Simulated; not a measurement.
Reactions of C₂H₃GaS, SMILES `C#[C][GaH][SH]`.

Isolated molecules relaxed with PBE0-D4/def2-TZVP; ΔE leaves out vibrations. CBS: MP2 limit from def2 TZ/QZ plus the TZ coupled-cluster correction, frozen cores. This one scheme is used for every species, atoms too. Functionals use def2-TZVPP. No spin–orbit coupling; open shells (•) take unrestricted orbitals. Spin–orbit coupling would lower the free atoms: a little for C, S; clearly for Ga. Bonds to Ga, Ge are less sure, by a few kJ/mol each and by 10 to 20 or more in all where they break to atoms, as the def2 sets lack core-valence functions. Scalar relativity is left out up to krypton. Each species was taken in one conformer, which may not be the lowest.

```
                                                                 reaction  ωB97X-V (kJ/mol)  PBE0-D4 (kJ/mol)  PBE-D4 (kJ/mol)  r2SCAN-D4 (kJ/mol)
                         `C#[C][GaH][SH]` + H₂S → `[SH][GaH][SH]` + `C#C`               -53               -57              -57                 -56
                          `C#[C][GaH][SH]` + HCl → `C#[C][GaH][Cl]` + H₂S               -28               -22              -19                 -23
                             `C#[C][GaH][SH]` + H₂ → `[SH][GaH2]` + `C#C`                17                18               21                  23
`C#[C][GaH][SH]` + `C[SiH2][GaH2]` → `[CH3][GaH][SH]` + `C#C[SiH2][GaH2]`                 7                 4                2                   4
          `C#[C][GaH][SH]` + `CC[SiH3]` → `[SiH3][CH2][GaH][SH]` + `C#CC`                 2                -5               -6                  -2
      `C#[C][GaH][SH]` + `[NH2][AlH2]` → `C#[C][AlH][NH2]` + `[SH][GaH2]`               -25               -26              -27                 -30
              `C#[C][GaH][SH]` + `O[SiH3]` → `[SiH3][O][GaH][SH]` + `C#C`               -41               -36              -36                 -39
   `C#[C][GaH][SH]` + `[SiH3][GeH3]` → `C#[C][GeH2][SiH3]` + `[SH][GaH2]`                23                23               23                  25
                                `C#[C][GaH][SH]` → 2 C• + Ga• + 3 H• + S•              2484              2486             2536                2495
                              `C#[C][GaH][SH]` + H₂ → `C#[C][GaH2]` + H₂S                78                84               87                  89
```

(1) Give the CCSD(T)/CBS values in the same order. (Estimate.)

Largest T1 diagnostic: 0.014, for `C#[C][GaH][SH]`.

Answers

(1) Computed: -53, -23, 24, 5, 2, -24, -39, 26, 2488, 86 kJ/mol.

Wall times of runs on species here (2 to 11 atoms): PBE0-D4/def2-TZVPP single point (21 runs), 0.05 to 5.5 s each on 2 to 4 threads; r2SCAN-D4/def2-TZVPP single point (21 runs), 0.2 to 8 s each on 2 to 4 threads; CCSD(T)/def2-TZVPP single point (21 runs), 0.1 s to 2.7 min each on 2 to 4 threads, plus one NVIDIA H100 GPU for 2 of the runs; PBE0-D4/def2-TZVP vibrational analysis (19 runs), 0.15 s to 3.6 min each on 2 to 4 threads, plus one NVIDIA H100 GPU for one of the runs. They ran on various AMD EPYC and Arm Neoverse processors (where recorded). Some hosts and some GPUs were shared, so the times are rough. The program was a development build.
